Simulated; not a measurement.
Li III, 1 electrons, occupied as 1s1.

Calculated with a radial shooting solver on a logarithmic mesh with Libxc functionals: Dirac Kohn-Sham, PW91, spin-unpolarised, spherical densities, finite nucleus; Fermi nuclear charge, rms radius 2.444 fm.

Energy parts (eV):
| part | energy |
|---|---|
| total | -118.330 |
| kinetic | 117.919 |
| electron-nucleus | -240.301 |
| Hartree | 24.864 |
| exchange-correlation | -20.811 |

Orbitals (lengths in bohr, moments of r in powers of bohr; r(90%) holds 90 % of the orbital's charge):
orbital  occ.  eigenvalue (eV)  <1/r>  r(90%)
1s1/2       1         -99.1023  2.944   0.921

The highest occupied level is 1s1/2 at -99.102 eV. For comparison, the ionisation energy in NIST's Atomic Spectra Database is 122.45 eV (theoretical). In exact Kohn-Sham theory the highest level is minus the ionisation energy, but local and semilocal functionals leave it too shallow, through self-interaction and a potential that decays too fast; potentials with the right tail come closer. The density falls to 0.001 e/bohr^3 at r = 1.56 bohr. Summed over all electrons, <r^2> = 0.3570 bohr^2, which gives a Langevin (diamagnetic) susceptibility term of -0.283 x 10^-6 cm^3/mol.

Beside tabulated values, note that spin-unpolarised runs miss the spin-polarisation part of the exchange energy of open shells.

Timing: the calculation behind this needed 0.04 s on one thread (processor not recorded).
